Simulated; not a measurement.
Reaction (cleavage of the Ge–Al bond): `C[O][AlH][GeH3]` + `CC#CO` → `CC#C[O][GeH3]` + `C[O][AlH2]`

Computed with an electronic-structure code on PBE0-D4/def2-TZVP structures; ΔE is electronic, products minus reactants. CCSD(T)/CBS is the MP2 limit (def2-TZVPP, def2-QZVPP) plus CCSD(T) − MP2 in def2-TZVPP, frozen cores. Functionals use def2-TZVPP. For Ge outer-core shells are correlated without core-valence functions, which leaves a few kJ/mol of doubt a bond. Scalar relativity is left out up to krypton. Each species was taken in one conformer, which may not be the lowest.

```
             level  ΔE (kcal/mol)  difference from CCSD(T)/CBS
         r2SCAN-D4           -0.4                          0.4
               PBE            2.3                          3.1
     HF/def2-TZVPP           -6.3                         -5.5
SCS-MP2/def2-TZVPP           -5.0                         -4.2
   CCSD/def2-TZVPP           -2.1                         -1.3
CCSD(T)/def2-TZVPP           -2.0                         -1.2
     HF/def2-QZVPP           -6.8                         -6.0
    MP2/def2-QZVPP           -3.2                         -2.4
     MP2/CBS(def2)           -2.6                         -1.8
    CCSD/CBS(def2)           -1.0                         -0.2
       CCSD(T)/CBS           -0.8                            0
```

Largest T1 diagnostic among the species: 0.013.

In def2-TZVPP, CCSD(T) changes the Hartree–Fock value by +4.4 kcal/mol (the triples alone add +0.1 kcal/mol) and MP2 changes it by +2.6 kcal/mol.

CCSD(T)/CBS has its own doubt, a few kJ/mol and more with outer-core shells, so smaller differences from it don't rank the levels.

Wall-clock times of runs on species here (8 to 11 atoms): PBE0-D4/def2-TZVPP single point (4 runs), 0.9 to 3.6 s each; MP2/def2-QZVPP single point (4 runs), 4.7 to 28 s each; PBE0-D4/def2-TZVP relaxation (4 runs), 7 to 95 s each; CCSD(T)/def2-TZVPP single point (4 runs), 10 s to 4.4 min each. They ran on 2 to 4 threads of various Arm Neoverse and Intel Xeon processors. The hosts were shared, and the program was a development build.
